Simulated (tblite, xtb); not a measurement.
C2HCl2, charge +1, singlet, geometry from GFN2-xTB (a state made from the parent by changing its charge). Base run: GFN1-xTB (xtb).

Geometry (Å):
```xyz
5

Cl     2.1280    -0.1749     0.0318
C      0.6239     0.2013     0.0217
C     -0.5949     0.6030     0.0184
Cl    -2.0955    -0.2087    -0.0501
H     -0.7271     1.6954     0.0696
```
Charge +1, spin multiplicity 1.
All else is at xtb's defaults.
Base energy -12.67996 Eh.

Programs used: tblite, xtb; a row that names a program was run with it.

Each row names what was changed in the base input (with any setting that the change needs).

| change | ΔE vs base (kcal/mol) | HOMO-LUMO gap (eV) | G_solv (kcal/mol) | SCF cycles |
|---|---|---|---|---|
| base | 0.000 | 1.49 | - | 10 |
| acc = 0.1 | 0.000 | 1.49 | - | 11 |
| program = tblite; method = gfn1; option = (--guess, eeq) | 0.000 | - | - | - |
| etemp = 10000 | … | … | - | 10 |
| acc = 0.0001 | 0.000 | 1.49 | - | 14 |
| program = tblite; method = gfn1; option = --spin-polarized | 0.000 | - | - | - |
| gbsa = toluene | -48.77 | 1.63 | -49.18 | 9 |
| alpb = hexane | … | … | … | 10 |
| acc = 1000 | 0.000 | 1.49 | - | 6 |
| program = tblite; method = gfn1; option = (--alpb, water) | -48.95 | - | - | - |

### Question
Some entries are withheld; supply them.

### Answer

- etemp = 10000, ΔE vs base (kcal/mol): -33.45
- etemp = 10000, HOMO-LUMO gap (eV): 1.99
- alpb = hexane, ΔE vs base (kcal/mol): -30.03
- alpb = hexane, HOMO-LUMO gap (eV): 1.55
- alpb = hexane, G_solv (kcal/mol): -30.11

ALPB and GBSA are two models with their own fitted parameters for each solvent, which aren't always the measured dielectric constant.
